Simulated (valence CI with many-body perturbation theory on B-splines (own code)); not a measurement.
Values are calculated unless marked as measured or tabulated.
**Hyperfine factors and g values of Bk33+**

Method: relativistic CI+MBPT: four valence electrons over a frozen Dirac-Fock core [Kr] 4d10 4f14, radial functions for each j: 11 s, 11 p, 10 d, 8 f, 5 g, 2 h, with the one-electron correlation potential Σ1 (screened to all orders), the two-electron term Σ2, the three-electron term Σ3, Breit, model QED; selected single and double excitations, second order for the rest, scaled by the run's own slope (own B-spline code, finite nucleus).

The last digits are not significant, and no measured levels were compared; by estimate large intervals hold to a few tenths of a per cent, small ones and those within an open d or f shell to about a per cent. The list stops below the first excitations out of the core.

A/g_I is the dipole constant over the nuclear g factor μ/I (μ in nuclear magnetons, uniformly magnetised nucleus), B/Q the quadrupole constant per barn. Both hold the static response of the core; the bare values leave it out. Large factors of s and p1/2 electrons are usually good to 5 to 10 %; those of open d and f shells near neutrality can be off by tens of per cent, and small factors of p3/2, d and f electrons come from cancelling terms and can be off by a factor of two or in sign, in half-filled shells by more. B is blank for J = 1/2, where it vanishes, and for nearly pure S terms. Energies count from the lowest level. Levels with J = 0 are left out.

Levels are named by their leading jj configuration (3d3/2^4 stands for four electrons in 3d with j = 3/2), which in mixed levels can hold well under half, so a name can repeat and another be missing.

| Level | E (eV) | g | A/g_I (MHz) | A/g_I bare | B/Q (MHz/b) | B/Q bare |
| --- | --- | --- | --- | --- | --- | --- |
| (5s^2 5p1/2 5p3/2) J=1 | 97.24 | 1.498 | -117000 | -115000 | 45700 | 43400 |
| (5s^2 5p1/2 5p3/2) J=2 | 100.09 | 1.173 | 197000 | 188000 | 82600 | 78500 |
| (5s 5p1/2^2 5p3/2) J=2 | 174.26 | 1.541 | 502000 | 481000 | 84700 | 80400 |
| (5s 5p1/2^2 5p3/2) J=1 | 183.70 | 1.103 | -416000 | -402000 | 56700 | 53900 |
| (5s^2 5p3/2^2) J=2 | 199.60 | 1.321 | 40200 | 37000 | 8460 | 8090 |

The run behind this took 66 s on one thread of Intel Xeon 6975P-C (Granite Rapids). The host was shared, so the time is rough.
